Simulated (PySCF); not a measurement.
Al(H)(OMe)(SMe) (C₂H₇AlOS), SMILES C[S][AlH][O]C.

Geometry: ωB97X-D3(BJ)/def2-SVP. The structure was generated by enumeration; whether it is a known compound was not checked. One conformer was computed; it need not be the lowest.

Two levels are set side by side: TDDFT-PBE/def2-SVPD (PySCF) and TDDFT-LC-ωPBE/def2-SVPD (PySCF). Vertical, same geometry. The lowest singlet is HOMO→LUMO+1 99 % with PBE and HOMO→LUMO+2 41 %, HOMO→LUMO 30 %, HOMO→LUMO+10 11 % with the other functional; states are paired by order. Differences are taken from unrounded values.

| quantity | TDDFT-LC-ωPBE |
|---|---|
| lowest singlet excitation (eV) | 5.98 |
| lowest triplet excitation (TDA) (eV) | 5.46 |
| first bright state (f over 0.05) (eV) | 6.38 |
| its oscillator strength | 0.09 |

Q: What does TDDFT-PBE give, and how far is it from TDDFT-LC-ωPBE? (An estimate is asked for; the answer gives what the named calculation found.)

A: 
| quantity | TDDFT-PBE | TDDFT-PBE minus TDDFT-LC-ωPBE |
|---|---|---|
| lowest singlet excitation (eV) | 4.95 | -1.03 |
| lowest triplet excitation (TDA) (eV) | 4.34 | -1.12 |
| first bright state (f over 0.05) (eV) | 5.05 | -1.33 |
| its oscillator strength | 0.08 | -0.01 |

A lower first singlet is the usual sign of a functional without exact exchange. Differences between two approximate levels are no errors against the true value.

Rough cost on one machine, each run with all the roots and properties that it gave: TDDFT-LC-ωPBE against TDDFT-PBE about 7 times.
